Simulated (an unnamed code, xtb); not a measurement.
**Ranking isomers of CH2BLiMg**

3 gas-phase structures of CH2BLiMg, found in a search over its isomers (lower ones may exist). Each was relaxed with GFN2-xTB:

A. a singlet given by its coordinates
B. a singlet given by its coordinates
C. `[Li][Mg][B]=C`, a singlet

B (Å):

```yaml
atoms:
  - { symbol: C, position_ang: [-0.3116, -0.5110, 0.7726] }
  - { symbol: B, position_ang: [0.7173, 0.3244, 0.4300] }
  - { symbol: Li, position_ang: [-1.2559, -1.4903, 2.0308] }
  - { symbol: Mg, position_ang: [-0.6871, -0.3211, -1.2798] }
  - { symbol: H, position_ang: [-1.3248, -0.4165, -2.8422] }
  - { symbol: H, position_ang: [1.6513, 1.0230, 0.3720] }
```

Close contacts (Å): C1–B2 1.37, C1–Li3 1.85, C1–Mg4 2.10, B2–Mg4 2.30, B2–H6 1.17, Mg4–H5 1.69.

A (Å):

| atom | x (Å) | y (Å) | z (Å) |
| --- | --- | --- | --- |
| C | -0.7455 | 1.4812 | 2.7226 |
| B | -1.7825 | 1.7278 | 1.9065 |
| Li | -1.0501 | -0.5318 | 3.2702 |
| Mg | -1.4358 | 1.0360 | 5.1889 |
| H | -2.7729 | 1.8880 | 1.3182 |
| H | 0.2838 | 1.6405 | 3.0395 |

Close contacts (Å): C1–B2 1.34, C1–Li3 2.11, C1–Mg4 2.60, B2–Li3 2.74, Li3–Mg4 2.51, C1–H6 1.09, B2–H5 1.16.

Question: Estimate their order in r2SCAN-D4/def2-SVP energy at these geometries, lowest first.

Answer: Calculated order at r2SCAN-D4/def2-SVP: B (0.0), A (22.9), C (142.7) kJ/mol.

Energies above the lowest of each column, in kJ/mol:

```json
{"structure": "B", "GFN2-xTB": "22.6", "HF/STO-3G": "0.0", "r2SCAN-D4/def2-SVP": "0.0"}
{"structure": "A", "GFN2-xTB": "0.0", "HF/STO-3G": "10.6", "r2SCAN-D4/def2-SVP": "22.9"}
{"structure": "C", "GFN2-xTB": "115.1", "HF/STO-3G": "20.1", "r2SCAN-D4/def2-SVP": "142.7"}
```

r2SCAN-D4/def2-SVP puts B lowest; GFN2-xTB picks A. Some further structures that were screened fall inside this span and aren't listed. No reliable frequencies are at hand for these structures.

Programs: unnamed code, xtb 6.7.1.

Wall times with 6 atoms in the input: unnamed code (12 runs), 0.43 s to 2.1 min each. They ran on one thread of Intel Xeon at 2.5 GHz (Skylake/Cascade Lake). Each time covers all that its run computed. The hosts were shared, and the unnamed code was a development build.
